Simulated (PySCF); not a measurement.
# Unknown compound

The spectra below were simulated for a compound C₉H₁₈Si.

¹H NMR (500 MHz, computed): δ 1.91 (m, 1H), 1.90 (m, 1H), 1.78 (m, 1H), 1.32 (m, 1H), 1.08 (d, 3H), 1.04 (m, 1H), 1.03 (m, 1H), 0.82 (m, 1H), 0.82 (m, 1H), 0.81 (m, 1H), 0.79 (m, 1H), 0.74 (m, 1H), 0.57 (m, 1H), 0.40 (m, 1H), 0.38 (m, 1H), 0.04 (m, 1H).

¹³C{¹H} NMR (computed): δ 38.7 (CH), 38.7 (CH2), 30.4 (CH2), 30.3 (CH2), 25.0 (CH3), 23.2 (CH2), 15.5 (CH2), 14.9 (CH2), 14.6 (CH2).

[PySCF: shieldings: GIAO PBE0/pcSseg-1; geometry: PBE0-D3(BJ)/def2-SVP; fast rotation and ring inversion assumed for equivalent nuclei; no relativistic terms; one conformer; gas phase]

Shifts are taken against calculated references (same method and geometry level): ¹H (σref 31.27), ¹³C (σref 184.41) against TMS.

Q: Choose the structure that fits.
A. [SiH3]C[C@]12CCC[C@H]1CCC2
B. C[C@H]1CC[Si]2(CCCC2)C1
C. C1CC([C@@H]2CCC[SiH2]C2)C1

A: B. 

- The formula gives 2 degrees of unsaturation (2 rings in the answer).
- 9 carbon signals for 9 carbons: no two carbons are equivalent.
- Carbon types of the structure: 1 × CH, 7 × CH2, 1 × CH3, which accounts for all hydrogens.
- δC 38.7: sp3 CH in a ring; a saturated carbon with 3 carbon neighbours and no heteroatom attached.
- δC 38.7, 30.4, 30.3: sp3 CH2 in a ring; saturated and bonded to C and H only.
- δC 25.0: methyl carbon; saturated and bonded to C and H only.
- δH 1.08: hydrogen on a methyl carbon; far from electronegative atoms and π systems.
- δH 0.82, 0.82, 0.81, 0.79, 0.57, 0.40, 0.38, 0.04: hydrogen on an sp3 CH2 bonded to Si; an electropositive neighbour shields it, as in TMS itself.

The others: C1CC([C@@H]2CCC[SiH2]C2)C1 would give 18 signals for carbon-bound and other non-exchanging H, not 16; [SiH3]C[C@]12CCC[C@H]1CCC2 would give 6 carbon signals, not 9.

Shifts are as computed. Against solution values, carbons near 30 ppm lie about +2 ppm off and those near 130 ppm about +5 ppm. Of 1211 compounds with measured shifts, 218 miss one by over three times the rms of a fit or turn the order of signals round; such compounds aren't used in these exercises. Multiplicities follow the n + 1 count of equivalent neighbours, as no J values were calculated; m marks all less simple cases, F and P coupling included.

Cost: 3 timed runs behind this (PBE0/pcSseg-1 NMR shielding; inputs of 28 atoms) needed 75 s to 3.6 min of wall time each, on one thread of AMD EPYC or Arm Neoverse N1 (where recorded). Some hosts were shared, so the times are rough.
